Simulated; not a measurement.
Program: an electronic-structure code. Geometries: PBE0-D4/def2-TZVP. ΔE: electronic, gas phase. CCSD(T)/CBS adds triple-zeta CCSD(T) − MP2 to the extrapolated MP2 energy (def2 sets, frozen cores). This one scheme is used for every species. Functionals use def2-TZVPP. B3LYP here is the variant with VWN-RPA as its local correlation; programs differ in this. For Ge outer-core shells are correlated without core-valence functions, which leaves a few kJ/mol of doubt a bond. Scalar relativity is left out up to krypton. Each species was taken in one conformer, which may not be the lowest.

`N[SiH2][CH2][GeH3]` + H–F → `F[SiH2][CH2][GeH3]` + NH₃  (ligand exchange at the Si–N bond)

`N[SiH2][CH2][GeH3]`:

Z-matrix (Å, degrees):
```
Si
C 1 1.872
N 1 1.718 2 115.9
H 1 1.489 2 108.9 3 120.9
H 1 1.488 2 107.6 3 -119.6
Ge 2 1.957 1 113.2 3 48.6
H 2 1.095 1 109.2 3 169.5
H 2 1.094 1 110.6 3 -72.7
H 3 1.006 1 121.3 2 -77.1
H 3 1.006 1 121.5 2 73.7
H 6 1.540 2 111.1 1 165.3
H 6 1.539 2 110.2 1 -74.3
H 6 1.541 2 110.1 1 45.1
```

H–F:

Cartesian coordinates in Å:
```
F 0.243 0.371 0.122
H -0.243 -0.371 -0.122
```

`F[SiH2][CH2][GeH3]`:

Z-matrix (Å, degrees):
```
Si
C 1 1.849
F 1 1.604 2 110.2
H 1 1.484 2 111.0 3 118.7
H 1 1.484 2 110.9 3 -118.7
Ge 2 1.964 1 113.7 3 179.8
H 2 1.094 1 109.8 3 59.0
H 2 1.094 1 109.9 3 -59.3
H 6 1.538 2 110.0 1 60.4
H 6 1.537 2 109.5 1 -179.6
H 6 1.538 2 110.0 1 -59.7
```

NH₃:

```xyz
4

N     0.026    0.003    0.281
H     0.572   -0.739   -0.140
H    -0.935   -0.137   -0.007
H     0.337    0.873   -0.134
```

```
             level  ΔE (kcal/mol)  difference from CCSD(T)/CBS
            PBE-D4          -20.6                          0.8
         r2SCAN-D4          -22.5                         -1.1
           PBE0-D4          -20.4                          1.0
          B3LYP-D4          -22.0                         -0.6
            B2PLYP          -23.1                         -1.7
    MP2/def2-TZVPP          -21.0                          0.4
CCSD(T)/def2-TZVPP          -21.5                         -0.1
    MP2/def2-QZVPP          -21.0                          0.4
SCS-MP2/def2-QZVPP          -22.2                         -0.8
    CCSD/CBS(def2)          -21.9                         -0.5
       CCSD(T)/CBS          -21.4                            0
```

Largest T1 diagnostic among the species: 0.011.

In def2-TZVPP, CCSD(T) changes the Hartree–Fock value by +3.7 kcal/mol (the triples alone add +0.5 kcal/mol) and MP2 changes it by +4.2 kcal/mol. The D4 term adds +1.9 kcal/mol with B3LYP and +1.1 kcal/mol with PBE0; it sums over pairs of atoms, weighted by their polarisabilities, and B3LYP, whose exchange is more repulsive, gets the larger term.

CCSD(T)/CBS has its own doubt, a few kJ/mol and more with outer-core shells, so smaller differences from it don't rank the levels.

Wall times of runs on species here (2 to 13 atoms): PBE0-D4/def2-TZVPP single point (4 runs), 0.15 to 3.4 s each; B3LYP-D4/def2-TZVPP single point (4 runs), 0.25 to 5.5 s each; r2SCAN-D4/def2-TZVPP single point (4 runs), 0.5 to 5.5 s each; PBE0-D4/def2-TZVP vibrational analysis (3 runs), 1.2 s to 2.2 min each; PBE0-D4/def2-TZVP relaxation (4 runs), 0.76 to 55 s each; CCSD(T)/def2-TZVPP single point (4 runs), 0.25 s to 3.9 min each. They ran on 2 to 4 threads of AMD EPYC 7R13 or Arm Neoverse V2 (where recorded). Some hosts were shared with other jobs. The program was a development build.
